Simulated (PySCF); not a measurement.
Molfile (atoms numbered from 1):
```
C5H9NO2
     RDKit          3D

 17 17  0  0  0  0  0  0  0  0999 V2000
    1.5848    1.1908   -1.3420 O   0  0  0  0  0  0  0  0  0  0  0  0
    1.9557    0.6056   -0.3495 N   0  0  0  0  0  0  0  0  0  0  0  0
    3.1002    0.3099   -0.0993 O   0  0  0  0  0  0  0  0  0  0  0  0
    0.9116    0.1374    0.6338 C   0  0  0  0  0  0  0  0  0  0  0  0
    0.2948   -1.1608    0.0821 C   0  0  0  0  0  0  0  0  0  0  0  0
   -0.9731   -0.7017   -0.6296 C   0  0  0  0  0  0  0  0  0  0  0  0
   -1.5064    0.3767    0.3087 C   0  0  0  0  0  0  0  0  0  0  0  0
   -0.2489    1.1345    0.7595 C   0  0  0  0  0  0  0  0  0  0  0  0
    1.4816   -0.0243    1.5552 H   0  0  0  0  0  0  0  0  0  0  0  0
    0.0377   -1.8013    0.9412 H   0  0  0  0  0  0  0  0  0  0  0  0
    1.0015   -1.7270   -0.5422 H   0  0  0  0  0  0  0  0  0  0  0  0
   -0.7124   -0.2601   -1.6047 H   0  0  0  0  0  0  0  0  0  0  0  0
   -1.6844   -1.5216   -0.8088 H   0  0  0  0  0  0  0  0  0  0  0  0
   -2.2491    1.0375   -0.1616 H   0  0  0  0  0  0  0  0  0  0  0  0
   -1.9973   -0.0968    1.1757 H   0  0  0  0  0  0  0  0  0  0  0  0
   -0.3271    1.5294    1.7822 H   0  0  0  0  0  0  0  0  0  0  0  0
   -0.0537    1.9821    0.0882 H   0  0  0  0  0  0  0  0  0  0  0  0
  1  2  2  0
  2  3  1  0
  2  4  1  0
  4  5  1  0
  5  6  1  0
  6  7  1  0
  7  8  1  0
  8  4  1  0
  4  9  1  0
  5 10  1  0
  5 11  1  0
  6 12  1  0
  6 13  1  0
  7 14  1  0
  7 15  1  0
  8 16  1  0
  8 17  1  0
M  CHG  2   2   1   3  -1
M  END
```

Geometry: PBE0-D3(BJ)/def2-SVP; GIAO shifts from PySCF, gas phase, non-relativistic, averaged over equivalent atoms.

At PBE0/pcSseg-0 (90 basis functions, 10 s wall time on 1 thread of an Intel Xeon Platinum 8488C, shared host):
```tsv
atoms	δ (ppm)
O3	781.5
O1	727.2
N2	451.8
C4	94.8
C5/C8	37.0
C6/C7	28.6
H9	4.67
H11/H17	2.30
H10/H16	2.09
H12/H14	2.06
H13/H15	1.59
```

References, each an isolated molecule treated in the same way: 17O (337.86 ppm) vs H2O; 15N (266.02 ppm) against NH3; 13C (193.52 ppm) and 1H (32.83 ppm) vs TMS.

**Question.** What do these become at PBE0/def2-SVP?

**Answer.** 
| atoms | δ at PBE0/def2-SVP | change |
| --- | --- | --- |
| O3 | 637.1 | -144.4 |
| O1 | 596.0 | -131.2 |
| N2 | 405.6 | -46.2 |
| C4 | 83.7 | -11.1 |
| C5/C8 | 32.7 | -4.3 |
| C6/C7 | 26.3 | -2.3 |
| H9 | 4.30 | -0.37 |
| H11/H17 | 2.05 | -0.25 |
| H10/H16 | 1.66 | -0.43 |
| H12/H14 | 1.72 | -0.34 |
| H13/H15 | 1.28 | -0.31 |

Scale: 17O (343.04 ppm) against H2O; 15N (269.84 ppm) vs NH3; 13C (193.72 ppm) and 1H (31.34 ppm) against TMS (reference shieldings calculated alike).

The largest change is at O3 (oxygen bonded to N). Cost: 157 basis functions, 21 s wall time on 1 thread of an Intel Xeon Platinum 8488C, shared host. The order of the carbon signals is the same at both levels.

The carbons averaged at δ 37.0 differ by 8 ppm in this conformer. Unscaled 17O shifts of doubly bonded oxygen tend to come out too high, by tens of ppm or more. Experimental scales use liquid or dissolved standards, which lie at an offset from isolated NH3 (liquid NH3: subtract about 20 ppm) and H2O (liquid H2O: subtract about 36 ppm). Unscaled 15N shifts of sp2 nitrogen come out 20 to 40 ppm too high even then.
